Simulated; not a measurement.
Values are calculated unless marked as measured or tabulated.
All-electron atom: Ts in [Rn] 5f13.5 6d10 7s1.5 7p6 (fractional occupations, a model configuration). Level of theory: Dirac Kohn-Sham, PBE, spin-unpolarised, spherical densities, finite nucleus; open shells are shared between the two j in proportion to 2j + 1; Fermi nuclear charge, rms radius 6.13 fm (estimated from 0.836 A^(1/3) + 0.57 fm) (a radial shooting solver on a logarithmic mesh with Libxc functionals).

Radial electron density D(r) = 4 pi r^2 rho(r):

```
   r/bohr * D(r) (the largest magnitude, 239, reaches the edge; | marks zero)
 0.001122 |                        *
 0.001533 |                                *
 0.002112 |                                       *
 0.002908 |                                              *
 0.004005 |                                                  *
 0.005515 |                                                   *
 0.007595 |                                               *
  0.01046 |                                          *
   0.0144 |                                          *
  0.01968 |                                                *
   0.0271 |                                                      *
  0.03732 |                                                  *
  0.05139 |                                             *
  0.07078 |                                                     *
  0.09747 |                                                     *
   0.1342 |                                        *
   0.1848 |                                            *
   0.2525 |                                   *
   0.3478 |                   *
   0.4789 |                  *
   0.6595 |            *
   0.9083 |      *
    1.251 |   *
    1.723 | *
    2.372 |*
    3.241 *
    4.463 *
    6.146 *
    8.464 *
```

D(r) has 5 maxima, at r = 0.00485, 0.0282, 0.0831, 0.195, 0.446 bohr, and minima at 0.0126, 0.0498, 0.143, 0.383 bohr, inside which lie 2.34, 10.40, 30.26, 63.85 electrons.

The calculation behind this took 0.2 s on one thread (processor not recorded).
